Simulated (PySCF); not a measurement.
A side-by-side comparison of computed properties.

First species: C₇H₁₁NSi.
SMILES with atom numbers: `[H]/[N:8]=[CH:7]/[C@@H:6]1[CH2:5][Si@:3]([C:2]#[CH:1])([CH3:4])[CH2:9]1` (hydrogens: H10 on C1; H11, H12, H13 on C4; H14, H15 on C5; H16 on C6; H17 on C7; H18 on N8; H19, H20 on C9)

Cartesian coordinates in Å at the GFN2-xTB level; atoms count from 1:
```xyz
20
C7H11NSi angstrom
C     -2.945    2.425    0.027
C     -2.209    1.480   -0.082
Si    -1.087    0.016   -0.262
C     -2.093   -1.518   -0.748
C      0.238   -0.138    1.113
C      1.329    0.414    0.163
C      2.539   -0.444    0.116
N      3.676    0.021    0.371
C      0.549    0.414   -1.176
H     -3.586    3.253    0.125
H     -2.814   -1.760    0.027
H     -1.460   -2.386   -0.899
H     -2.645   -1.339   -1.665
H      0.118    0.455    2.015
H      0.453   -1.160    1.423
H      1.624    1.424    0.446
H      2.338   -1.494   -0.158
H      4.449   -0.640    0.311
H      0.899   -0.368   -1.849
H      0.623    1.356   -1.710
```

Second species: C₇H₁₀N₄.
Structure used (GFN2-xTB), in Å, numbered top down from 1:
```xyz
21
C7H10N4 angstrom
C     -1.6937    1.5477    0.8185
C     -1.7079    0.4762   -0.2649
C     -0.8830   -0.7523    0.1290
C     -0.9909   -1.8670   -0.9079
N      0.4992   -0.3733    0.2708
N      1.1501   -0.5197    1.3977
C      2.3687   -0.0758    1.1497
C      2.4022    0.3426   -0.1949
C      3.4812    0.8862   -0.9091
N      4.3865    1.3258   -1.4573
N      1.1877    0.1319   -0.7092
H     -2.0892    1.1553    1.7529
H     -0.6828    1.9059    0.9996
H     -2.3024    2.3957    0.5162
H     -1.3010    0.8812   -1.1932
H     -2.7340    0.1565   -0.4513
H     -1.1874   -1.1149    1.1160
H     -0.6361   -1.5102   -1.8719
H     -0.3922   -2.7247   -0.6094
H     -2.0252   -2.1841   -1.0069
H      3.1415   -0.0661    1.8890
```

Levels: PBE0/pcSseg-1 for dipole moment, HOMO energy, LUMO energy and HOMO–LUMO gap; GFN2-xTB for rotational constant A and rotational constant C. Geometries: GFN2-xTB. All species are isolated and taken at one optimised geometry, non-relativistic unless stated; the electronic structure was computed with PySCF and density fitting.

The conformers computed, where there is a choice (atom-mapped SMILES and torsion angles):
- `[H]/[N:8]=[CH:7]/[C@@H:6]1[CH2:5][Si@:3]([C:2]#[CH:1])([CH3:4])[CH2:9]1`: C5–C6–C7–N8 -124°
- `[CH3:1][CH2:2][C@@H:3]([CH3:4])[n:5]1[n:6][cH:7][c:8]([C:9]#[N:10])[n:11]1`: C1–C2–C3–C4 175°, C2–C3–N5–N6 120°

Values for the first species:

* Dipole moment: 2.35 D
* HOMO energy: -7.18 eV
* LUMO energy: -0.40 eV
* HOMO–LUMO gap: 6.78 eV
* Rotational constant A: 2.664 GHz
* Rotational constant C: 0.662 GHz

Problem. Estimate the same properties for the second species, and the change in each.

Solution. 
```tsv
property	first	second	second less first
dipole moment	2.35 D	4.90 D	+2.55 D
HOMO energy	-7.18 eV	-8.08 eV	-0.90 eV
LUMO energy	-0.40 eV	-1.18 eV	-0.78 eV
HOMO–LUMO gap	6.78 eV	6.90 eV	+0.12 eV
rotational constant A	2.664 GHz	2.068 GHz	-0.596 GHz
rotational constant C	0.662 GHz	0.653 GHz	-0.009 GHz
```

On the first: In atomic units the dipole is 0.93 e·bohr (1 au = 2.5417 D).

On the second: A dipole of 4.90 D is allowed in C1, and pure rotational transitions are dipole-allowed. The dipole matches unit charges of opposite sign 1.02 Å apart (1 e·Å = 4.8032 D).

Of two timed runs behind this (PBE0/pcSseg-1 NMR shielding; inputs of 20 to 21 atoms), the shorter took 2.3 min of wall time and the longer 2.7 min, on one thread of Intel Xeon at 2.5 GHz (where recorded). Some hosts were shared with other jobs, which can slow a run.
